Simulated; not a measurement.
Reactions of C$_{3}$H$_{9}$NSi, SMILES `C=CN[SiH2]C`.

Gas-phase electronic energies from the program, PBE0-D4/def2-TZVP geometries. CBS: MP2 limit from def2 TZ/QZ plus the TZ coupled-cluster correction, frozen cores. This one scheme is used for every species. For Ge outer-core shells are correlated without core-valence functions, which leaves a few kJ/mol of doubt a bond. Scalar relativity is left out up to krypton. One conformer a species, not always the lowest.

**Question.** Order these by ΔE at CCSD(T)/CBS, lowest first. (Estimate.)
A. `C=CN[SiH2]C` → `CC(C)=N[SiH3]`
B. `C=CN[SiH2]C` + `[GeH3][Al]1[CH2][SiH2]1` → `C[SiH2][Al]1[CH2][SiH2]1` + `C=C[NH][GeH3]`
C. `C=CN[SiH2]C` + `N#CCCO` → `COCCC#N` + `C=CN[SiH3]`
D. `C=CN[SiH2]C` → `C[C@H]1N[Si@H]1C`

**Answer.** A (+35.3 kJ/mol), D (+69.0 kJ/mol), B (+78.6 kJ/mol), C (+92.4 kJ/mol).

Largest T1 diagnostic: 0.013, for `[GeH3][Al]1[CH2][SiH2]1`.

Wall-clock times of runs on species here: PBE0-D4/def2-TZVP vibrational analysis (3 runs), 86 s to 2.2 min each. They ran on 2 to 4 threads of AMD EPYC 7R13 or Arm Neoverse V1 (where recorded), plus one NVIDIA H100 GPU for one of the runs. Some shared hosts and GPUs; development build.
